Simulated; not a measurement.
A structure drawn as `OC(Cl)O[SiH3]`, with this starting geometry:

Cartesian coordinates in Å:
```
O -0.714 1.626 0.206
C -0.967 0.360 -0.188
Cl -2.196 0.481 -1.451
O 0.167 -0.280 -0.737
Si 1.312 -0.874 0.301
H -1.002 2.211 -0.532
H -1.403 -0.259 0.633
H 1.959 0.161 1.077
H 2.263 -1.640 -0.512
H 0.580 -1.786 1.201
```

Total charge 0; spin multiplicity 1.

Question: Relax it with the program at PBE-D4/def2-SVP and then PBE0-D4/def2-TZVP. Is the drawn bonding still there?

Answer: Yes, every drawn bond is still there and no new one forms.

Question: Give the relaxed structure. (An estimate is asked.)

Answer: The calculation gave: 
Z-matrix (Å, degrees):
```
C
Cl 1 1.803
O 1 1.373 2 106.9
O 1 1.369 2 111.2 3 124.2
H 1 1.092 2 105.9 3 -120.0
Si 3 1.664 1 122.8 2 -179.0
H 4 0.965 1 108.5 2 -59.2
H 6 1.483 3 111.2 1 -77.4
H 6 1.479 3 105.1 1 163.3
H 6 1.486 3 109.4 1 43.7
```
All modes are real.

Atoms count as bonded under 1.1 times the sum of their covalent radii (H–H under 0.85 Å, pairs among N, O and F under 1.55 Å), and a drawn bond as lost past 1.3 times.

Wall times of runs on this molecule (10 atoms): PBE0-D4/def2-SVP single point, 1.1 s; PBE0-D4/def2-TZVP relaxation, 63 s; PBE0-D4/def2-TZVP vibrational analysis, 2.3 min. They ran on 4 threads of Arm Neoverse V1. The hosts were shared, so the times are rough. The program was a development build.
